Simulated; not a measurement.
The numbers below are computed, except where a source is named.
Ac I, configuration [Rn] 6d1 7s2.

Code: a radial shooting solver on a logarithmic mesh with Libxc functionals. Model: scalar-relativistic Kohn-Sham, SCAN, spin-polarised, spherical densities, finite nucleus; open shells are filled with parallel spins first (spin-orbit coupling, left out, can overturn this in heavy ions); meta-GGA in the generalised Kohn-Sham scheme; Fermi nuclear charge, rms radius 5.6697 fm.

Energy parts (eV):
total: -699207.52
kinetic: 810840.72
electron-nucleus: -1760087.76
Hartree: 262183.80
exchange-correlation: -12144.27

Orbitals (lengths in bohr, moments of r in powers of bohr):
orbital,occ.,eigenvalue (eV),<r^4>
1s up,1,-107109.0,2.335e-07
1s down,1,-107109.0,2.335e-07
2s up,1,-19808.74,0.00003245
2s down,1,-19808.74,0.00003245
2p up,3,-16638.64,0.00002866
2p down,3,-16638.63,0.00002866
3s up,1,-4955.226,0.001147
3s down,1,-4955.224,0.001147
3p up,3,-4063.288,0.001339
3p down,3,-4063.285,0.001339
3d up,5,-3245.716,0.001035
3d down,5,-3245.710,0.001035
4s up,1,-1239.198,0.02364
4s down,1,-1239.189,0.02364
4p up,3,-946.2592,0.03238
4p down,3,-946.2508,0.03238
4d up,5,-636.0197,0.04155
4d down,5,-636.0091,0.04154
4f up,7,-303.5203,0.05197
4f down,7,-303.5080,0.05196
5s up,1,-266.4204,0.4601
5s down,1,-266.3720,0.4599
5p up,3,-178.2806,0.7588
5p down,3,-178.2147,0.7585
5d up,5,-81.4400,1.690
5d down,5,-81.3323,1.696
6s down,1,-41.3462,12.03
6s up,1,-41.1473,12.12
6p up,3,-20.5906,30.92
6p down,3,-20.5606,28.96
7s up,1,-4.3996,599.1
7s down,1,-3.7538,798.9
6d up,1,-2.5271,379.7

The highest occupied level is 6d up at -2.527 eV. For comparison, the ionisation energy in NIST's Atomic Spectra Database is 5.380 eV (measured). In exact Kohn-Sham theory the highest level is minus the ionisation energy, but local and semilocal functionals leave it too shallow, through self-interaction and a potential that decays too fast; potentials with the right tail come closer. Summed over all electrons, <r^2> = 111.1 bohr^2, which gives a Langevin (diamagnetic) susceptibility term of -88 x 10^-6 cm^3/mol. Spin moment in Bohr magnetons: 1. The density falls to 0.001 e/bohr^3 at r = 5.55 bohr. The spin density at the nucleus is 35.56 e/bohr^3 (1s 0.11, 2s -0.03, 3s -0.04, 4s 0.30, 5s -0.99, 6s 8.27, 7s 27.95).

Empty levels of this run are not shown, since the potential may be unsettled where no density lies.

The calculation behind this took 0.74 s of wall time on one thread (processor not recorded).
